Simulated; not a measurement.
Reactions of GeH$_{6}$OSSi (`[OH][GeH]([SiH3])[SH]`).

Calculated with an electronic-structure code (gas phase, PBE0-D4/def2-TZVP geometries, no zero-point term in ΔE). CBS: MP2 limit from def2 TZ/QZ plus the TZ coupled-cluster correction, frozen cores. This one scheme is used for every species, atoms too. Open shells (•) are unrestricted, without spin–orbit coupling. Spin–orbit coupling would lower the free atoms: a little for O, S, Si; clearly for Ge. For Ge, Se outer-core shells are correlated without core-valence functions, so the limit isn't a true one: a few kJ/mol of doubt a bond, and 10 to 20 or more in all where bonds break to atoms. Scalar relativity is left out up to krypton. One conformer a species, not always the lowest. Close contacts that the SMILES don't draw, and that count in the energies: H···Al 1.98 Å in `[CH3][AlH][SiH2]S[SiH3]`.

```csv
reaction,CCSD/CBS(def2) (kcal/mol)
`[OH][GeH]([SiH3])[SH]` + H₂Se → `[OH][GeH]([SH])[SeH]` + SiH₄,-11.4
`[OH][GeH]([SiH3])[SH]` + `[AlH2][CH2][SiH3]` → `[SiH3][CH2][AlH][SiH3]` + `[OH][GeH2][SH]`,3.5
`[OH][GeH]([SiH3])[SH]` + H₂ → `[OH][GeH2][SiH3]` + H₂S,9.5
`[OH][GeH]([SiH3])[SH]` + H–F → `[OH][GeH]([F])[SH]` + SiH₄,-12.9
`[OH][GeH]([SiH3])[SH]` → `[SiH3][O][GeH2][SH]`,-20.3
`[OH][GeH]([SiH3])[SH]` → `[OH][Ge][SH]` + SiH₄,13.0
`[OH][GeH]([SiH3])[SH]` → `O[SiH3]` + `[SH][GeH]`,14.3
`[OH][GeH]([SiH3])[SH]` → Ge• + 6 H• + O• + S• + Si•,710.4
`[OH][GeH]([SiH3])[SH]` + `O=C(O)O` → `O=C(O)O[SiH3]` + `[OH][GeH2][SH]`,-15.5
`[OH][GeH]([SiH3])[SH]` + `[CH3][AlH][SiH2]S` → `[CH3][AlH][SiH2]S[SiH3]` + `[OH][GeH2][SH]`,-13.7
```

(1) Give the CCSD(T)/CBS values in the same order. (An estimate is asked.)

Largest T1 diagnostic: 0.015, for `[SH][GeH]`.

Answers

(1) Computed: -11.5, 3.6, 10.9, -12.3, -19.5, 13.2, 15.4, 720.8, -15.0, -14.8 kcal/mol.

Wall-clock times of runs on species here (2 to 14 atoms): PBE0-D4/def2-TZVP relaxation (20 runs), 0.15 s to 2.2 min each; PBE0-D4/def2-TZVP vibrational analysis (16 runs), 0.15 s to 3.8 min each. They ran on 2 to 4 threads of various AMD EPYC, Arm Neoverse and Intel Xeon processors (where recorded). Some hosts were shared, so the times are rough. The program was a development build.
